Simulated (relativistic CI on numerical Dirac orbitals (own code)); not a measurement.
# Fm70+: sensitivity of the levels to the model

Base calculation: Dirac-Coulomb-Breit CI, KLI orbitals optimised for each configuration, model QED, unscaled Slater integrals.

Configuration list (outside the closed core [Ar]): 3d¹⁰4s², 3d¹⁰4s4p, 3d¹⁰4p², 3d¹⁰4s4d, 3d¹⁰4s4f, 3d¹⁰4d², 3d¹⁰4p4d, 3d¹⁰4f², 3d¹⁰4p4f, 3d¹⁰4d4f, 3d¹⁰4s5s, 3d¹⁰4s5p, 3d¹⁰4s5d, 3d¹⁰4s5f, 3d¹⁰4s5g, 3d¹⁰4s6s, 3d¹⁰4s6p, 3d¹⁰4s6d, 3d⁹4s²4p, 3d¹⁰4s6f, 3d¹⁰4s7s, 3d⁹4s²4d, 3d⁹4s²4f, 3d⁹4s²5s, 3d⁹4s²5p, 3d⁹4s²5d. Double excitations out of closed p, d and f shells are left out; levels of such configurations are missing from the list, as are those of other unlisted configurations, and high levels can miss mixing partners. These lack a partner that the ground configuration has and come out too high: 3d⁹4s²4p, 3d⁹4s²4d, 3d⁹4s²4f, 3d⁹4s²5s, 3d⁹4s²5p.

The lowest level and the first level of each name with at least 55 % of one term (blank where a level has no safe partner in the second run):

```tsv
Level	Base (eV)	Shift (eV)
3d¹⁰4s² ¹S0	0.00	0.00
3d¹⁰4s4p ³P°0	153.28	+0.08
3d¹⁰4s4p ³P°1	165.96	+0.08
3d¹⁰4p² ³P0	347.97	+0.15
3d¹⁰4s4p ³P°2	659.98	+0.08
3d¹⁰4s4p ¹P°1	685.71	+0.08
3d¹⁰4p² ³P1	843.46	+0.15
3d¹⁰4p² ¹D2	845.31	+0.15
3d¹⁰4s4d ³D1	914.17	+0.23
3d¹⁰4s4d ³D2	922.54	+0.23
3d¹⁰4s4d ³D3	1013.29	+0.23
3d¹⁰4s4d ¹D2	1026.42	+0.23
3d¹⁰4p4d ³F°2	1075.17	+0.31
3d¹⁰4s4f ³F°2	1272.83	+0.86
3d¹⁰4s4f ³F°3	1274.88	+0.86
3d¹⁰4s4f ³F°4	1302.72	+0.86
3d¹⁰4s4f ¹F°3	1310.51	+0.85
3d¹⁰4p² ³P2	1353.31	+0.15
3d¹⁰4p² ¹S0	1366.96	+0.15
3d¹⁰4p4f ³G3	1441.40	+0.94
3d¹⁰4p4d ³P°0	1598.19	+0.31
3d¹⁰4p4d ³P°1	1600.19	+0.31
```

At this charge energies of transitions that change n are usually good to better than 1 %, and those within a shell (Δn = 0) to a few per cent.

Question: One thing was changed in a second run, which moved the levels as shown. Which?
A. QED terms removed
B. P86 correlation estimate
C. Breit term removed
D. configuration mixing switched off

Answer: B. P86 correlation estimate. A correlation estimate moves all levels of a configuration together before mixing; mixed levels move by a weighted share.

LS names give the leading component of a level, which can be under half, so a name can repeat, a term be missing and a line seem to break the LS rules.

Cost: two timed runs behind this took 2.5 s of wall time each, on one thread of Intel Xeon Platinum 8223CL (Skylake/Cascade Lake). The hosts were shared with other jobs.
